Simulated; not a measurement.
Results of a calculation; reference values are marked as such.
Si I, configuration [Ne] 3s2 3p2. Level of theory: Dirac Kohn-Sham, SOGGA, spin-unpolarised, spherical densities, finite nucleus; open shells fill j = l - 1/2 first; Fermi nuclear charge, rms radius 3.1224 fm (a radial shooting solver on a logarithmic mesh with Libxc functionals).

X-ray form factor f0, the Fourier transform of the density (f0(0) = 14):

| sin(theta)/lambda (1/angstrom) | f0 (electrons) |
|---|---|
| 0.05 | 13.440 |
| 0.1 | 12.155 |
| 0.15 | 10.795 |
| 0.2 | 9.687 |
| 0.25 | 8.857 |
| 0.3 | 8.218 |
| 0.4 | 7.181 |
| 0.5 | 6.218 |
| 0.6 | 5.294 |
| 0.8 | 3.745 |
| 1 | 2.705 |
| 1.25 | 1.973 |
| 1.5 | 1.603 |
| 2 | 1.264 |

Time and hardware: the run behind this needed 0.11 s (wall time) on one thread (processor not recorded).
